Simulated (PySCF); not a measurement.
Members of one series of related molecules.

All values: PBE0/pcSseg-1 (PySCF) at GFN2-xTB geometries, gas phase, one conformer each.

(1) Rank by LUMO energy, lowest first.
A. `FC[C@@H]1CN[Si@H](C(F)F)N1`
B. `CC[Si@@H]1NC[C@H](CF)N1`
C. `FC[C@@H]1CN[Si@@H](F)N1`
D. `C=C[Si@@H]1NC[C@@H](CF)N1`
E. `FC[C@@H]1CN[Si@H](CF)N1`
F. `C=CC[Si@@H]1NC[C@H](CF)N1`

(2) Rank by dipole moment, lowest first.
A. `[CH3:1][C:2]#[C:3][Si@@H:4]1[NH:5][CH2:6][C@@H:7]([CH2:8][F:9])[NH:10]1` with C6–C7–C8–F9 57°, C3–Si4–N5–C6 -137°, Si4–N5–C6–C7 33°, N5–C6–C7–C8 -156°, C6–C7–N10–Si4 22°
B. `[F:1][CH2:2][C@@H:3]1[CH2:4][NH:5][Si@H:6]([NH:7][SiH3:8])[NH:9]1` with F1–C2–C3–C4 -71°, N5–Si6–N7–Si8 101°, C2–C3–C4–N5 -82°, C3–C4–N5–Si6 -36°, C4–N5–Si6–N7 139°, N5–Si6–N9–C3 5°
C. `[F:1][CH2:2][C@@H:3]1[CH2:4][NH:5][Si@H:6]([CH:7]([F:8])[F:9])[NH:10]1` with F1–C2–C3–C4 178°, N5–Si6–C7–F8 -163°, C2–C3–C4–N5 -87°, C3–C4–N5–Si6 -37°, C4–N5–Si6–C7 145°, N5–Si6–N10–C3 -3°
D. `[CH3:1][Si@@H:2]1[NH:3][CH2:4][C@@H:5]([CH2:6][F:7])[NH:8]1` with C4–C5–C6–F7 -170°, C1–Si2–N3–C4 -143°, Si2–N3–C4–C5 34°, N3–C4–C5–C6 -153°, C4–C5–N8–Si2 19°
E. `[F:1][CH2:2][C@H:3]1[CH2:4][NH:5][SiH2:6][NH:7]1` with F1–C2–C3–C4 65°, C2–C3–C4–N5 155°, C3–C4–N5–Si6 -29°, C4–N5–Si6–N7 13°, N5–Si6–N7–C3 10°
F. `[F:1][CH2:2][C@@H:3]1[CH2:4][NH:5][Si@@H:6]([F:7])[NH:8]1` with F1–C2–C3–C4 54°, C2–C3–C4–N5 -108°, C3–C4–N5–Si6 6°, C4–N5–Si6–F7 -130°, N5–Si6–N8–C3 28°

Results:

(1) D (-0.46 eV), F (0.15 eV), A (0.46 eV), E (0.64 eV), B (0.95 eV), C (1.12 eV).

(2) B (0.95 D), E (1.28 D), D (1.87 D), A (2.57 D), F (3.01 D), C (3.60 D).

All values together:

```tsv
SMILES	change	formula	μ (D)	HOMO (eV)	LUMO (eV)	lowest IAO charge (e)	highest IAO charge (e)	lowest Hirshfeld charge (e)	highest Hirshfeld charge (e)
FC[C@H]1CN[SiH2]N1	parent	C3H9FN2Si	1.28	-6.66	0.54	-0.698 (N)	+1.019 (Si)	-0.254 (N)	+0.400 (Si)
FC[C@@H]1CN[Si@H](N[SiH3])N1	H on Si replaced by NHSiH3	C3H12FN3Si2	0.95	-6.60	0.47	-0.946 (N)	+1.202 (Si)	-0.333 (N)	+0.429 (Si)
CC#C[Si@@H]1NC[C@@H](CF)N1	H on Si replaced by propynyl	C6H11FN2Si	2.57	-6.42	0.10	-0.692 (N)	+1.152 (Si)	-0.252 (N)	+0.420 (Si)
FC[C@@H]1CN[Si@H](CF)N1	H on Si replaced by CH2F	C4H10F2N2Si	3.47	-6.77	0.64	-0.697 (N)	+1.136 (Si)	-0.252 (N)	+0.416 (Si)
C=CC[Si@@H]1NC[C@H](CF)N1	H on Si replaced by allyl	C6H13FN2Si	1.80	-6.58	0.15	-0.696 (N)	+1.140 (Si)	-0.253 (N)	+0.415 (Si)
C=C[Si@@H]1NC[C@@H](CF)N1	H on Si replaced by vinyl	C5H11FN2Si	1.82	-6.57	-0.46	-0.700 (N)	+1.133 (Si)	-0.253 (N)	+0.408 (Si)
FC[C@@H]1CN[Si@@H](F)N1	H on Si replaced by F	C3H8F2N2Si	3.01	-6.54	1.12	-0.698 (N)	+1.373 (Si)	-0.252 (N)	+0.461 (Si)
N#CC[Si@@H]1NC[C@H](CF)N1	H on Si replaced by CH2CN	C5H10FN3Si	3.48	-7.06	0.43	-0.696 (N)	+1.165 (Si)	-0.250 (N)	+0.434 (Si)
C[Si@@H]1NC[C@@H](CF)N1	H on Si replaced by CH3	C4H11FN2Si	1.87	-6.51	1.23	-0.752 (C)	+1.151 (Si)	-0.255 (N)	+0.421 (Si)
CN[Si@@H]1NC[C@@H](CF)N1	H on Si replaced by NHCH3	C4H12FN3Si	1.83	-6.48	0.97	-0.712 (N)	+1.208 (Si)	-0.261 (N)	+0.422 (Si)
CC[Si@@H]1NC[C@H](CF)N1	H on Si replaced by C2H5	C5H13FN2Si	1.82	-6.47	0.95	-0.697 (N)	+1.143 (Si)	-0.257 (N)	+0.416 (Si)
FC[C@@H]1CN[Si@H](C(F)F)N1	H on Si replaced by CHF2	C4H9F3N2Si	3.60	-6.95	0.46	-0.696 (N)	+1.131 (Si)	-0.251 (N)	+0.407 (Si)
```

Conformers: `[F:1][CH2:2][C@H:3]1[CH2:4][NH:5][SiH2:6][NH:7]1` with F1–C2–C3–C4 65°, C2–C3–C4–N5 155°, C3–C4–N5–Si6 -29°, C4–N5–Si6–N7 13°, N5–Si6–N7–C3 10°; `[F:1][CH2:2][C@@H:3]1[CH2:4][NH:5][Si@H:6]([NH:7][SiH3:8])[NH:9]1` with F1–C2–C3–C4 -71°, N5–Si6–N7–Si8 101°, C2–C3–C4–N5 -82°, C3–C4–N5–Si6 -36°, C4–N5–Si6–N7 139°, N5–Si6–N9–C3 5°; `[CH3:1][C:2]#[C:3][Si@@H:4]1[NH:5][CH2:6][C@@H:7]([CH2:8][F:9])[NH:10]1` with C6–C7–C8–F9 57°, C3–Si4–N5–C6 -137°, Si4–N5–C6–C7 33°, N5–C6–C7–C8 -156°, C6–C7–N10–Si4 22°; `[F:1][CH2:2][C@@H:3]1[CH2:4][NH:5][Si@H:6]([CH2:7][F:8])[NH:9]1` with F1–C2–C3–C4 178°, N5–Si6–C7–F8 173°, C2–C3–C4–N5 -84°, C3–C4–N5–Si6 -36°, C4–N5–Si6–C7 143°, N5–Si6–N9–C3 2°; `[CH2:1]=[CH:2][CH2:3][Si@@H:4]1[NH:5][CH2:6][C@H:7]([CH2:8][F:9])[NH:10]1` with C1–C2–C3–Si4 -101°, C2–C3–Si4–N5 -75°, C6–C7–C8–F9 -178°, C3–Si4–N5–C6 -143°, Si4–N5–C6–C7 36°, N5–C6–C7–C8 83°, C6–C7–N10–Si4 24°; `[CH2:1]=[CH:2][Si@@H:3]1[NH:4][CH2:5][C@@H:6]([CH2:7][F:8])[NH:9]1` with C1–C2–Si3–N4 -144°, C5–C6–C7–F8 -169°, C2–Si3–N4–C5 -140°, Si3–N4–C5–C6 34°, N4–C5–C6–C7 -155°, C5–C6–N9–Si3 22°; `[F:1][CH2:2][C@@H:3]1[CH2:4][NH:5][Si@@H:6]([F:7])[NH:8]1` with F1–C2–C3–C4 54°, C2–C3–C4–N5 -108°, C3–C4–N5–Si6 6°, C4–N5–Si6–F7 -130°, N5–Si6–N8–C3 28°; `[N:1]#[C:2][CH2:3][Si@@H:4]1[NH:5][CH2:6][C@H:7]([CH2:8][F:9])[NH:10]1` with C2–C3–Si4–N5 169°, C6–C7–C8–F9 69°, C3–Si4–N5–C6 -143°, Si4–N5–C6–C7 37°, N5–C6–C7–C8 85°, C6–C7–N10–Si4 20°; `[CH3:1][Si@@H:2]1[NH:3][CH2:4][C@@H:5]([CH2:6][F:7])[NH:8]1` with C4–C5–C6–F7 -170°, C1–Si2–N3–C4 -143°, Si2–N3–C4–C5 34°, N3–C4–C5–C6 -153°, C4–C5–N8–Si2 19°; `[CH3:1][NH:2][Si@@H:3]1[NH:4][CH2:5][C@@H:6]([CH2:7][F:8])[NH:9]1` with C1–N2–Si3–N4 -82°, C5–C6–C7–F8 176°, N2–Si3–N4–C5 -104°, Si3–N4–C5–C6 -27°, N4–C5–C6–C7 -83°, C5–C6–N9–Si3 -35°; `[CH3:1][CH2:2][Si@@H:3]1[NH:4][CH2:5][C@H:6]([CH2:7][F:8])[NH:9]1` with C1–C2–Si3–N4 -178°, C5–C6–C7–F8 63°, C2–Si3–N4–C5 -115°, Si3–N4–C5–C6 -21°, N4–C5–C6–C7 156°, C5–C6–N9–Si3 -35°; `[F:1][CH2:2][C@@H:3]1[CH2:4][NH:5][Si@H:6]([CH:7]([F:8])[F:9])[NH:10]1` with F1–C2–C3–C4 178°, N5–Si6–C7–F8 -163°, C2–C3–C4–N5 -87°, C3–C4–N5–Si6 -37°, C4–N5–Si6–C7 145°, N5–Si6–N10–C3 -3°.

Question: Give the shifts from the parent, `FC[C@H]1CN[SiH2]N1`.

Answer: 
| SMILES | change in μ (D) | change in HOMO (eV) | change in LUMO (eV) |
| --- | --- | --- | --- |
| FC[C@@H]1CN[Si@H](N[SiH3])N1 | -0.33 | +0.06 | -0.07 |
| CC#C[Si@@H]1NC[C@@H](CF)N1 | +1.29 | +0.24 | -0.44 |
| FC[C@@H]1CN[Si@H](CF)N1 | +2.19 | -0.11 | +0.10 |
| C=CC[Si@@H]1NC[C@H](CF)N1 | +0.52 | +0.08 | -0.39 |
| C=C[Si@@H]1NC[C@@H](CF)N1 | +0.54 | +0.09 | -1.00 |
| FC[C@@H]1CN[Si@@H](F)N1 | +1.73 | +0.12 | +0.58 |
| N#CC[Si@@H]1NC[C@H](CF)N1 | +2.20 | -0.40 | -0.11 |
| C[Si@@H]1NC[C@@H](CF)N1 | +0.59 | +0.15 | +0.69 |
| CN[Si@@H]1NC[C@@H](CF)N1 | +0.55 | +0.18 | +0.43 |
| CC[Si@@H]1NC[C@H](CF)N1 | +0.54 | +0.19 | +0.41 |
| FC[C@@H]1CN[Si@H](C(F)F)N1 | +2.32 | -0.29 | -0.08 |

Timing: 12 timed runs behind this (PBE0/pcSseg-1 NMR shielding; inputs of 16 to 23 atoms) took 26 s to 1.9 min of wall time each (median 73 s), on one thread of various Arm Neoverse and Intel Xeon processors. The hosts were shared with other jobs.
